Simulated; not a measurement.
**Molecular dynamics of ClH8NSi3**

input.yaml

```yaml
crystal:
  periodic: [false, false, false]
  atoms:
    - { symbol: Si, position_ang: [0.05016, -0.084941, -0.1025] }
    - { symbol: Cl, position_ang: [0.232746, -0.369632, 2.030265] }
    - { symbol: Si, position_ang: [2.157421, 0.145943, -0.908839] }
    - { symbol: H, position_ang: [2.992528, -0.93658, -0.445606] }
    - { symbol: H, position_ang: [2.133059, 0.120926, -2.353249] }
    - { symbol: H, position_ang: [2.729089, 1.400203, -0.477686] }
    - { symbol: "N", position_ang: [-0.827451, 1.392598, -0.441342] }
    - { symbol: H, position_ang: [-1.806363, 1.410159, -0.07259] }
    - { symbol: H, position_ang: [-0.368124, 2.261835, -0.08367] }
    - { symbol: Si, position_ang: [-1.171562, -1.828381, -0.884607] }
    - { symbol: H, position_ang: [-2.516179, -1.782966, -0.357322] }
    - { symbol: H, position_ang: [-1.23699, -1.768191, -2.327407] }
    - { symbol: H, position_ang: [-0.558534, -3.079972, -0.505146] }
basis:
  gaussian: { orbitals: STO-3G }
hamiltonian:
  xc: b3lyp
  dispersion: d4
md:
  timestep: 0.5
  n_steps: 100
  ensemble: nve_milne
  temperature: 1000.0
  initial_velocities: maxwell_boltzmann
  seed: 763040
```

Launched with:

```bash
$ dft run input.yaml --threads 1 --pin off --max-ram 2048MiB --backend cpu --events-out ev --progress --plain --runs-dir out
```

It starts from a relaxed structure.

Output, in part (step lines, the closing report, with atoms numbered from 0):

```
md step     0: t =     0.00 fs  T =  1000.0 K  F+E_penalty+E_count = -37349.12984584 eV  E_kin = 1.421860 eV  conserved = -37347.70798586 eV  (20 SCF iters)
[... lines left out ...]
Total energy: -37348.76354257 eV, -1372.5417442884 hartree
Atom 0 at     0.044708    -0.106189    -0.040763 Å, force     0.117202    -0.046896    -0.792583 eV/Å
Atom 1 at     0.195383    -0.406391     2.058770 Å, force     0.007665     0.087522     0.412782 eV/Å
Atom 2 at     2.098059     0.195449    -0.964330 Å, force    -0.107491    -0.443774     0.502612 eV/Å
Atom 3 at     3.195162    -0.140678    -0.104022 Å, force     0.158491    -0.378379     0.098327 eV/Å
Atom 4 at     2.121702    -0.530433    -2.185889 Å, force     0.242614    -0.467432    -0.467053 eV/Å
Atom 5 at     2.306593     1.552324    -1.302168 Å, force    -0.120084     0.874464    -0.147149 eV/Å
Atom 6 at    -0.642232     1.496858    -0.486477 Å, force    -1.817104    -0.997394     1.025321 eV/Å
Atom 7 at    -1.552470     1.660546     0.085733 Å, force     0.969733    -0.041835    -0.805650 eV/Å
Atom 8 at     0.011371     2.199751    -0.083907 Å, force     0.364010     0.687527     0.225318 eV/Å
Atom 9 at    -1.162454    -1.876650    -0.889681 Å, force    -0.420667     0.893912     0.670237 eV/Å
Atom 10 at    -2.576165    -1.787579    -0.658575 Å, force    -0.201491     0.185626     0.392680 eV/Å
Atom 11 at    -1.071300    -1.732552    -2.278333 Å, force     0.346829    -0.086538    -1.329745 eV/Å
Atom 12 at    -0.774090    -3.194423    -0.503436 Å, force     0.460293    -0.266803     0.214904 eV/Å
Dipole moment:    -0.020758     0.064895    -0.282468 e Å
```

The steps, from the saved trajectory:

| time (fs) | T (K) | potential energy less start (eV) | conserved less start (meV/atom) |
| --- | --- | --- | --- |
| 0 | 1000 | 0.000 | 0.00 |
| 1.5 | 826 | 0.248 | -0.02 |
| 3 | 604 | 0.563 | -0.01 |
| 4.5 | 580 | 0.597 | -0.01 |
| 6 | 645 | 0.505 | -0.01 |
| 7.5 | 615 | 0.547 | -0.01 |
| 9 | 398 | 0.856 | -0.02 |
| 10.5 | 303 | 0.991 | -0.02 |
| 12 | 500 | 0.711 | -0.01 |
| 13.5 | 527 | 0.672 | -0.01 |
| 15 | 333 | 0.948 | -0.01 |
| 16.5 | 295 | 1.002 | -0.01 |
| 18 | 446 | 0.787 | -0.01 |
| 19.5 | 557 | 0.630 | -0.01 |
| 21 | 507 | 0.702 | -0.01 |
| 22.5 | 415 | 0.832 | -0.01 |
| 24 | 554 | 0.634 | -0.02 |
| 25.5 | 708 | 0.416 | -0.02 |
| 27 | 596 | 0.574 | -0.02 |
| 28.5 | 451 | 0.781 | -0.01 |
| 30 | 519 | 0.684 | -0.01 |
| 31.5 | 624 | 0.535 | 0.00 |
| 33 | 547 | 0.644 | -0.01 |
| 34.5 | 348 | 0.926 | -0.01 |
| 36 | 301 | 0.994 | -0.02 |
| 37.5 | 396 | 0.859 | -0.02 |
| 39 | 367 | 0.901 | -0.01 |
| 40.5 | 235 | 1.088 | -0.01 |
| 42 | 243 | 1.077 | -0.01 |
| 43.5 | 447 | 0.787 | -0.01 |
| 45 | 589 | 0.584 | -0.01 |
| 46.5 | 530 | 0.668 | -0.01 |
| 48 | 536 | 0.660 | -0.02 |
| 49.5 | 705 | 0.419 | -0.01 |

The run went to its last step. The conserved energy stayed within 0.064 meV per atom of its start (net change -0.0093 meV per atom), so the integration is sound. A run of 0.05 ps of so small a system gives no equilibrium averages. Limits of this set-up: minimal basis.

The same pairs are bonded in the first frame and the last. Pairs count as bonded within 1.25 times the sum of covalent radii (0.12 Å more for H–H).

Last frame:

```xyz
13
Properties=species:S:1:pos:R:3
Si 0.045 -0.106 -0.041
Cl 0.195 -0.406 2.059
Si 2.098 0.195 -0.964
H 3.195 -0.141 -0.104
H 2.122 -0.530 -2.186
H 2.307 1.552 -1.302
N -0.642 1.497 -0.486
H -1.552 1.661 0.086
H 0.011 2.200 -0.084
Si -1.163 -1.877 -0.890
H -2.576 -1.788 -0.659
H -1.071 -1.733 -2.278
H -0.774 -3.194 -0.503
```

Time of the run: 6.1 min on 1 thread of Arm Neoverse V1 (shared host), peak memory 0.13 GiB.
